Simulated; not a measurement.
All values below come from PBE-D3(BJ)/def2-SVP. No frequencies were computed at this level.

Input:
```yaml
crystal:
  periodic: [false, false, false]
  atoms:
    - { symbol: Ge, position_ang: [-1.966013, 0.644308, 0.578766] }
    - { symbol: Si, position_ang: [-0.707832, -0.71679, 2.090475] }
    - { symbol: Si, position_ang: [-0.580582, 2.150783, -0.718724] }
    - { symbol: Ge, position_ang: [0.574554, -2.119839, 0.645955] }
    - { symbol: Si, position_ang: [0.707886, 0.744041, -2.129658] }
    - { symbol: Ge, position_ang: [2.017619, -0.646166, -0.690499] }
    - { symbol: Si, position_ang: [-3.486629, -0.686242, -0.664659] }
    - { symbol: Ge, position_ang: [-2.10773, -2.118464, -1.946068] }
    - { symbol: Si, position_ang: [-0.707728, -3.572785, -0.715603] }
    - { symbol: Ge, position_ang: [-0.706489, -0.714244, -3.343588] }
    - { symbol: Ge, position_ang: [0.685347, 0.668615, 3.396926] }
    - { symbol: Si, position_ang: [0.68938, 3.551657, 0.67714] }
    - { symbol: Ge, position_ang: [2.030509, 2.168947, 2.060825] }
    - { symbol: Ge, position_ang: [3.416864, 0.726378, 0.719822] }
    - { symbol: H, position_ang: [-2.819018, 1.556661, 1.471882] }
    - { symbol: H, position_ang: [-1.600542, -1.542481, 2.919184] }
    - { symbol: H, position_ang: [-1.511636, 2.937128, -1.557473] }
    - { symbol: H, position_ang: [1.523845, -2.960343, 1.510477] }
    - { symbol: H, position_ang: [1.601168, 1.496985, -3.024485] }
    - { symbol: H, position_ang: [2.949912, -1.541629, -1.518621] }
    - { symbol: H, position_ang: [-4.378376, 0.116291, -1.508564] }
    - { symbol: H, position_ang: [-4.344556, -1.479699, 0.225832] }
    - { symbol: H, position_ang: [-2.970695, -2.942712, -2.906863] }
    - { symbol: H, position_ang: [0.125975, -4.411242, -1.581887] }
    - { symbol: H, position_ang: [-1.510884, -4.470558, 0.122287] }
    - { symbol: H, position_ang: [0.079631, -1.555567, -4.33608] }
    - { symbol: H, position_ang: [-1.554219, 0.095181, -4.31262] }
    - { symbol: H, position_ang: [-0.145964, 1.452291, 4.400637] }
    - { symbol: H, position_ang: [1.548678, -0.149289, 4.342109] }
    - { symbol: H, position_ang: [-0.125057, 4.441729, 1.514713] }
    - { symbol: H, position_ang: [1.567396, 4.420484, -0.119779] }
    - { symbol: H, position_ang: [2.930684, 2.973804, 3.004637] }
    - { symbol: H, position_ang: [4.416166, -0.070345, 1.540012] }
    - { symbol: H, position_ang: [4.358334, 1.553114, -0.146509] }
basis:
  gaussian: { orbitals: def2-svp }
hamiltonian:
  xc: pbe
  dispersion: d3bj
relax:
  max_steps: 150
  f_tol: 0.02
scf:
  lower_state_search: "off"
```

Output:

```
Functional definition: PBE
these checks for a lower state are left out or cut short: stability, starts, cluster_reference, orbital_swaps, neighbouring_geometries, increment
5144 factors; their error is unknown
mean field evaluation 1: about -499573.0679 eV, gradient 5.8e1 eV
mean field evaluation 2: about -499572.6451 eV, gradient 6.7e1 eV
mean field evaluation 4: about -499578.2544 eV, gradient 5.9e0 eV
mean field evaluation 8: about -499578.3413 eV, gradient 3.7e-1 eV
mean field evaluation 16: about -499577.9148 eV, gradient 3.3e-4 eV
mean field -499577.91478776 eV, -18359.1497423772 hartree, gradient 4.5e-6 eV, S^2 0.000000; 0 other end points of the search recorded, 0 dependent functions left out
reference -499577.91486360 eV, -18359.1497451642 hartree; 180, 180 occupied and 284, 284 virtual orbitals, 5144 factors
relax step   1: F+E_penalty+E_count = -499579.90544483 eV  Δ(F+E_penalty+E_count) = +0.000e0 eV  max|allowed force component| = 7.824e-1 eV/Å  Δτ_max = 0.0000 Å  (20 SCF iters, accepted)
these checks for a lower state are left out or cut short: stability, starts, cluster_reference, orbital_swaps, neighbouring_geometries, increment
5144 factors; their error is unknown
mean field -499578.38052734 eV, -18359.1668579912 hartree, gradient 2.5e-6 eV, S^2 0.000000; 0 other end points of the search recorded, 0 dependent functions left out
reference -499578.38060251 eV, -18359.1668607538 hartree; 180, 180 occupied and 284, 284 virtual orbitals, 5144 factors
relax step   2: F+E_penalty+E_count = -499580.34988884 eV  Δ(F+E_penalty+E_count) = -4.444e-1 eV  max|allowed force component| = 3.602e-1 eV/Å  Δτ_max = 0.1942 Å  (19 SCF iters, accepted)
these checks for a lower state are left out or cut short: stability, starts, cluster_reference, orbital_swaps, neighbouring_geometries, increment
5144 factors; their error is unknown
mean field evaluation 32: about -499578.8998 eV, gradient 7.3e0 eV
mean field -499578.46773810 eV, -18359.1700629274 hartree, gradient 1.7e-6 eV, S^2 0.000000; 0 other end points of the search recorded, 0 dependent functions left out
reference -499578.46781383 eV, -18359.1700657104 hartree; 180, 180 occupied and 284, 284 virtual orbitals, 5144 factors
relax step   3: F+E_penalty+E_count = -499580.43171085 eV  Δ(F+E_penalty+E_count) = -8.182e-2 eV  max|allowed force component| = 8.574e-2 eV/Å  Δτ_max = 0.0668 Å  (20 SCF iters, accepted)
these checks for a lower state are left out or cut short: stability, starts, cluster_reference, orbital_swaps, neighbouring_geometries, increment
5144 factors; their error is unknown
mean field -499578.47266264 eV, -18359.1702439012 hartree, gradient 1.5e-6 eV, S^2 0.000000; 0 other end points of the search recorded, 0 dependent functions left out
reference -499578.47273829 eV, -18359.1702466809 hartree; 180, 180 occupied and 284, 284 virtual orbitals, 5144 factors
relax step   4: F+E_penalty+E_count = -499580.44047765 eV  Δ(F+E_penalty+E_count) = -8.767e-3 eV  max|allowed force component| = 1.884e-2 eV/Å  Δτ_max = 0.0427 Å  (20 SCF iters, accepted)
these checks for a lower state are left out or cut short: stability, starts, cluster_reference, orbital_swaps, neighbouring_geometries, increment
5144 factors; their error is unknown
mean field -499578.47298359 eV, -18359.1702556957 hartree, gradient 1.4e-6 eV, S^2 0.000000; 0 other end points of the search recorded, 0 dependent functions left out
reference -499578.47305921 eV, -18359.1702584748 hartree; 180, 180 occupied and 284, 284 virtual orbitals, 5144 factors
relax step   5: F+E_penalty+E_count = -499580.44183678 eV  Δ(F+E_penalty+E_count) = -1.359e-3 eV  max|allowed force component| = 2.053e-2 eV/Å  Δτ_max = 0.0241 Å  (20 SCF iters, accepted)
these checks for a lower state are left out or cut short: stability, starts, cluster_reference, orbital_swaps, neighbouring_geometries, increment
5144 factors; their error is unknown
mean field -499578.47391094 eV, -18359.1702897752 hartree, gradient 1.4e-6 eV, S^2 0.000000; 0 other end points of the search recorded, 0 dependent functions left out
reference -499578.47398656 eV, -18359.1702925543 hartree; 180, 180 occupied and 284, 284 virtual orbitals, 5144 factors
relax step   6: F+E_penalty+E_count = -499580.44227404 eV  Δ(F+E_penalty+E_count) = -4.373e-4 eV  max|allowed force component| = 3.555e-3 eV/Å  Δτ_max = 0.0143 Å  (20 SCF iters, accepted)
Total energy: -499580.44234966 eV, -18359.2426285640 hartree
Atom 0 at    -2.056173     0.693209     0.684487 Å, force    -0.001017    -0.001194     0.001174 eV/Å
Atom 1 at    -0.695472    -0.699290     2.089444 Å, force     0.000800    -0.000124     0.000911 eV/Å
Atom 2 at    -0.652919     2.058241    -0.711640 Å, force    -0.001951     0.001324     0.003555 eV/Å
Atom 3 at     0.671662    -2.105986     0.705331 Å, force     0.000233    -0.000973    -0.001855 eV/Å
Atom 4 at     0.696919     0.697610    -2.078924 Å, force    -0.000849     0.000232    -0.000456 eV/Å
Atom 5 at     2.093627    -0.694544    -0.709116 Å, force    -0.000564    -0.000578    -0.001948 eV/Å
Atom 6 at    -3.477159    -0.688975    -0.668072 Å, force     0.000441     0.000216    -0.001367 eV/Å
Atom 7 at    -2.108959    -2.092047    -2.051796 Å, force     0.001835    -0.000053    -0.000728 eV/Å
Atom 8 at    -0.716288    -3.487052    -0.683015 Å, force    -0.001271    -0.001817     0.000136 eV/Å
Atom 9 at    -0.699488    -0.674150    -3.468520 Å, force     0.001312     0.000998     0.001077 eV/Å
Atom 10 at     0.682330     0.677922     3.489227 Å, force     0.000473     0.002081     0.000515 eV/Å
Atom 11 at     0.674173     3.454118     0.644032 Å, force    -0.000484     0.001992    -0.001454 eV/Å
Atom 12 at     2.067790     2.120562     2.074479 Å, force    -0.000101     0.000083    -0.001620 eV/Å
Atom 13 at     3.520634     0.716507     0.692799 Å, force     0.001572    -0.001063     0.000686 eV/Å
Atom 14 at    -2.916775     1.633003     1.585064 Å, force     0.000411    -0.000789     0.000074 eV/Å
Atom 15 at    -1.598267    -1.567498     2.935645 Å, force     0.000667    -0.000316     0.000409 eV/Å
Atom 16 at    -1.541695     2.903035    -1.596395 Å, force    -0.000632    -0.000788     0.000381 eV/Å
Atom 17 at     1.584482    -2.990213     1.610718 Å, force    -0.000011     0.000030    -0.000785 eV/Å
Atom 18 at     1.573293     1.580915    -2.937739 Å, force     0.000364     0.000582     0.001156 eV/Å
Atom 19 at     2.959312    -1.612900    -1.627072 Å, force     0.000143    -0.000328    -0.000234 eV/Å
Atom 20 at    -4.362391     0.172817    -1.533461 Å, force     0.000369     0.000456    -0.000213 eV/Å
Atom 21 at    -4.358473    -1.532856     0.218931 Å, force    -0.000544    -0.001099    -0.000875 eV/Å
Atom 22 at    -3.013735    -2.984215    -2.956655 Å, force     0.000405     0.000227    -0.000537 eV/Å
Atom 23 at     0.149203    -4.355843    -1.561848 Å, force    -0.002254    -0.000436     0.002408 eV/Å
Atom 24 at    -1.572348    -4.386306     0.174217 Å, force    -0.000350     0.001378    -0.000259 eV/Å
Atom 25 at     0.175341    -1.569038    -4.394378 Å, force     0.000764     0.000916    -0.000223 eV/Å
Atom 26 at    -1.602167     0.215739    -4.372473 Å, force    -0.000322    -0.000471    -0.000098 eV/Å
Atom 27 at    -0.204884     1.554878     4.420721 Å, force    -0.000920     0.000145    -0.000274 eV/Å
Atom 28 at     1.598505    -0.203191     4.388219 Å, force     0.000959     0.000496     0.000328 eV/Å
Atom 29 at    -0.215483     4.336548     1.485152 Å, force     0.001255    -0.000145    -0.001043 eV/Å
Atom 30 at     1.540924     4.341284    -0.215870 Å, force    -0.001002    -0.000845     0.000018 eV/Å
Atom 31 at     2.935920     3.052192     2.975724 Å, force     0.000590     0.000061     0.000243 eV/Å
Atom 32 at     4.431774    -0.167703     1.593547 Å, force    -0.000592    -0.000011     0.000634 eV/Å
Atom 33 at     4.436785     1.603230    -0.200764 Å, force     0.000272    -0.000189     0.000265 eV/Å
Dipole moment:     0.010204    -0.015962     0.004559 e Å
Checks for a lower state left out: stability, starts, cluster_reference, orbital_swaps, neighbouring_geometries, increment
```

Cost: about 5 core-minutes (a rough figure).
